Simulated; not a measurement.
Born–Oppenheimer molecular dynamics of Cl$_{2}$GeH$_{4}$O (8 atoms, charge 0, multiplicity 1). It starts at the highest image of a converged band. Of that band: Neighbouring images differ by up to 1.5 eV, so the band resolves the path poorly. A vibrational analysis at the climbing image gives one clearly imaginary mode, 1233i cm⁻¹: a first-order saddle point.

Level of theory: RKS PBE-D4/def2-SVP.

```
ensemble                      : NVE (velocity Verlet)
time step                     : 0.5 fs
steps asked                   : 200
starting velocities drawn for : 300 K
seed                          : 6950
```

First frame:

```xyz
8
Properties=species:S:1:pos:R:3
Ge 0.151 -0.284 -0.114
H 0.951 0.332 1.449
Cl 1.789 0.448 -1.328
H -1.053 0.655 0.138
Cl -0.797 -1.762 -1.472
O 0.627 -1.738 1.152
H -0.050 -2.413 1.381
H 0.841 -0.727 1.721
```

How far do the bonds stretch over the last three quarters of this one trajectory? (Pairs bonded in most of those frames.)


```csv
bond,mean (Å),spread (Å),shortest,longest
Ge1–Cl3,2.182,0.061,2.09,2.28
Ge1–H4,1.544,0.008,1.53,1.56
Ge1–Cl5,2.173,0.026,2.14,2.21
Ge1–O6,1.799,0.118,1.64,1.99
H2–H8,0.772,0.024,0.74,0.81
O6–H7,0.991,0.031,0.94,1.04
```

Mean temperature of the second half: 1751 K. The conserved energy stayed within 0.21 meV per atom of its start (net change 0.083 meV per atom), so the integration is sound. The kinetic energy rose, since the run started high on the potential surface and went downhill. It ends in pieces (Cl2GeH2O + H2), so much of that is their flight and rotation, not heat. A run of 0.1 ps of so small a system gives no equilibrium averages. The orbitals stay closed-shell, which can raise the energy where a bond breaks towards radicals; this wasn't checked here.

The run took 5.3 min on 2 threads of Arm Neoverse V2, on a shared host, peak memory 0.17 GiB.
